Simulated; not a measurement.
Isolated molecules relaxed with PBE0-D4/def2-TZVP; ΔE leaves out vibrations. CBS: MP2 limit from def2 TZ/QZ plus the TZ coupled-cluster correction, frozen cores. This one scheme is used for every species. DFT in def2-TZVPP. Elements past krypton have def2 core potentials. For Zr outer-core shells are correlated without core-valence functions, which leaves a few kJ/mol of doubt a bond. Each species was taken in one conformer, which may not be the lowest.

`[NH2][Zr]([F])([F])[F]` + tert-butylamine → `CC(C)(C)[NH][Zr]([F])([F])[F]` + NH₃  (ligand exchange at a Zr–N bond)

Problem. Is it downhill or uphill in electronic energy at CCSD(T)/CBS, and by how much? (Best estimate.)

Solution. The program gave: Downhill: ΔE = -17.1 kJ/mol.

Problem. What do these levels give: LDA (SPW92), B97M-V, r2SCAN, r2SCANh, BHLYP, HF/def2-SVP? (Best estimate.)

Solution. Computed: LDA (SPW92) -13.8, B97M-V -12.3, r2SCAN -9.9, r2SCANh -9.2, BHLYP -1.2, HF/def2-SVP 2.1 kJ/mol.

Largest T1 diagnostic among the species: 0.017.

In def2-TZVPP, CCSD(T) changes the Hartree–Fock value by −24.0 kJ/mol (the triples alone add −4.2 kJ/mol) and MP2 changes it by −27.0 kJ/mol. Leaving LDA and LC-ωPBE aside and taking each functional with its dispersion term where it has one, the values, not all of them listed here, spread over 4.8 kJ/mol, from BLYP-D4 to B2PLYP. LDA lies −8.6 kJ/mol from PBE without D4. At CCSD(T), def2-SVP lies −4.2 kJ/mol from the extrapolated value and def2-TZVPP −2.2 kJ/mol.

Wall-clock times of runs on species here (4 to 19 atoms): LC-wPBE/def2-TZVPP single point (3 runs), 0.75 to 9.6 s each on 2 to 5 threads, plus one NVIDIA H100 GPU for one of the runs; CCSD(T)/def2-TZVPP single point (4 runs), 1.6 s to 10 min each on 2 to 5 threads, plus one NVIDIA H100 GPU for one of the runs. They ran on AMD EPYC 7R13 or Arm Neoverse V2 (where recorded). Some hosts and some GPUs were shared with other jobs. The program was a development build.
